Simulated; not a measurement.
All-electron atom: neutral californium in [Rn] 5f10 7s2 (the NIST ground configuration). All-electron calculation, scalar-relativistic Kohn-Sham, Wu-Cohen GGA, spin-polarised, spherical densities, point nucleus; open shells are filled with parallel spins first (spin-orbit coupling, left out, can overturn this in heavy ions). Program: a radial shooting solver on a logarithmic mesh with Libxc functionals.

Local quantities along the radius. ELF = 1/(1 + alpha^2) is the electron localisation function; alpha = (tau - tau_W)/tau_unif compares the Pauli kinetic energy density with that of the uniform gas (summed over spins). tau is taken from the large components.

```
   r/bohr * ELF (the largest magnitude, 1, reaches the edge; | marks zero)
0.0008282 |                                                      *
  0.00115 |                                                      *
 0.001583 |                                                      *
  0.00218 |                                                      *
 0.003003 |                                                      *
 0.004135 |                                                      *
  0.00574 |                                                     *
 0.007905 |                                                 *
  0.01089 |                                     *
  0.01499 |                    *
  0.02081 |                    *
  0.02866 |                                   *
  0.03947 |                                        *
  0.05436 |                           *
  0.07485 |                    *
   0.1039 |                                    *
   0.1431 |                              *
   0.1971 |                  *
   0.2714 |                                     *
   0.3767 |                           *
   0.5188 |                   *
   0.7145 |                                  *
   0.9839 |                        *
    1.355 |                          *
    1.881 |                        *
     2.59 |         *
    3.567 |             *
    4.912 |                                         *
    6.819 |                                               *
    9.391 |                                 *
    12.93 | *
```

On this mesh the ELF has minima near r = 0.018, 0.064, 0.20, 0.44, 1.2, 3.0 bohr, which separate the shells, and maxima near 0.039 (0.74), 0.12 (0.69), 0.27 (0.70), 0.71 (0.63), 1.6 (0.52), 6.8 (0.88).

Self-consistent cycle (total energy in hartree, residual of the potential): 1: -32941.65100, 1e+01; 2: -32945.29483, 7e+00; 3: -32944.37858, 2e+00; 4: -32943.87989, 3e-01; 5: -32943.88825, 1e-01; 6: -32943.90034, 2e-02; 7: -32943.90156, 2e-03; 8: -32943.90157, 1e-03; 9: -32943.90158, 2e-04; 10: -32943.90158, 4e-05; 11: -32943.90158, 7e-06; 12: -32943.90158, 1e-07; 13: -32943.90158, 3e-07; 14: -32943.90158, 1e-08.

The calculation behind this needed 0.59 s (wall time) on one thread of Intel Xeon Platinum 8259CL. The host was shared, so the time is rough.
